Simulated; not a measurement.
Results of a calculation; reference values are marked as such.
Species: the cobalt ion Co+. Configuration: [Ne] 3s2 3p5 3d8 4s1 (not the ground configuration).

Code: a radial shooting solver on a logarithmic mesh with Libxc functionals. Model: scalar-relativistic Kohn-Sham, r2SCAN, spin-polarised, spherical densities, finite nucleus; open shells are filled with parallel spins first; meta-GGA in the generalised Kohn-Sham scheme; Fermi nuclear charge, rms radius 3.7875 fm.

Energy parts (eV):
total: -37850.031
kinetic: 38339.674
electron-nucleus: -90433.342
Hartree: 15855.244
exchange-correlation: -1611.607

Orbitals (lengths in bohr, moments of r in powers of bohr):
orbital  occ.  eigenvalue (eV)       <r^4>
1s up       1        -7632.833  0.00004651
1s down     1        -7632.034  0.00004649
2s up       1        -919.9849     0.01031
2s down     1        -918.3274     0.01024
2p up       3        -788.2664    0.007844
2p down     3        -786.4978    0.007788
3s up       1        -118.0135      0.7601
3s down     1        -112.8013      0.7816
3p up       3         -79.7603       1.055
3p down     2         -74.7059       1.100
3d up       5         -19.7203       4.757
3d down     3         -15.3615       6.132
4s up       1         -13.8595       89.21
4s down     0         -11.1944       111.8
4p up       0          -7.7352       178.2
4p down     0          -6.1081       379.4

The highest occupied level is 4s up at -13.859 eV. Summed over all electrons, <r^2> = 24.44 bohr^2, which gives a Langevin (diamagnetic) susceptibility term of -19.4 x 10^-6 cm^3/mol. Spin moment in Bohr magnetons: 4. The spin density at the nucleus is 9.105 e/bohr^3 (1s -0.863, 2s -0.743, 3s 2.032, 4s 8.680). The electron density at the nucleus is 1.736e+04 e/bohr^3 (large components only). The density falls to 0.001 e/bohr^3 at r = 3.78 bohr.

Cost: the run behind this needed 0.16 s of wall time on one thread (processor not recorded).
